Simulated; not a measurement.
Reactions of C$_{2}$H$_{3}$FO$_{2}$, SMILES `OC=C(O)F`.

Isolated molecules relaxed with PBE0-D4/def2-TZVP; ΔE leaves out vibrations. CCSD(T)/CBS adds triple-zeta CCSD(T) − MP2 to the extrapolated MP2 energy (def2 sets, frozen cores). This one scheme is used for every species, atoms too. Double bonds are as drawn, so ΔE can hold a change between cis and trans. Functionals use def2-TZVPP. Open shells (•) are unrestricted, without spin–orbit coupling. Spin–orbit coupling would lower the free atoms: a little for C, F, O. For Br outer-core shells are correlated without core-valence functions, so the limit isn't a true one: a few kJ/mol of doubt a bond, and 10 to 20 or more in all where bonds break to atoms. Scalar relativity is left out up to krypton. Each species was taken in one conformer, which may not be the lowest.

| reaction | CCSD(T)/CBS(def2) (kcal/mol) |
| --- | --- |
| `O/C=C(\O)F` → `OC(O)=CF` | -0.6 |
| `O/C=C(\O)F` + `[SiH3]Cl` → `O/C=C(\O)[SiH2]Cl` + H–F | -23.3 |
| `O/C=C(\O)F` → `O=CC(O)F` | -11.3 |
| `O/C=C(\O)F` + HCl → `O/C=C(/F)Cl` + H₂O | 1.3 |
| `O/C=C(\O)F` + H–F → `OC=C(F)F` + H₂O | ? |
| `O/C=C(\O)F` + HBr → `O/C(F)=C\Br` + H₂O | -8.3 |
| `O/C=C(\O)F` → `FC1OCO1` | ? |
| `O/C=C(\O)F` + NH₃ → `N/C(O)=C\O` + H–F | -7.0 |
| `O/C=C(\O)F` → 2 C• + F• + 3 H• + 2 O• | 777.3 |
| `O/C=C(\O)F` + NH₃ → `N/C=C(\O)F` + H₂O | ? |

Problem. Fill in the missing values. (Estimate.)

Solution. The program gave: `O/C=C(\O)F` + H–F → `OC=C(F)F` + H₂O: +7.4 kcal/mol; `O/C=C(\O)F` → `FC1OCO1`: +3.8 kcal/mol; `O/C=C(\O)F` + NH₃ → `N/C=C(\O)F` + H₂O: -4.7 kcal/mol.

Largest T1 diagnostic: 0.014, for `O=CC(O)F`.

Wall-clock times of runs on species here (2 to 11 atoms): PBE0-D4/def2-TZVPP single point (16 runs), 0.15 to 4.2 s each; PBE0-D4/def2-TZVP relaxation (16 runs), 0.65 s to 2 min each; CCSD(T)/def2-TZVPP single point (16 runs), 0.25 s to 5.2 min each; PBE0-D4/def2-TZVP vibrational analysis (14 runs), 0.8 s to 2.4 min each. They ran on 2 to 4 threads of various AMD EPYC, Arm Neoverse and Intel Xeon processors (where recorded). Some hosts were shared, and the program was a development build.
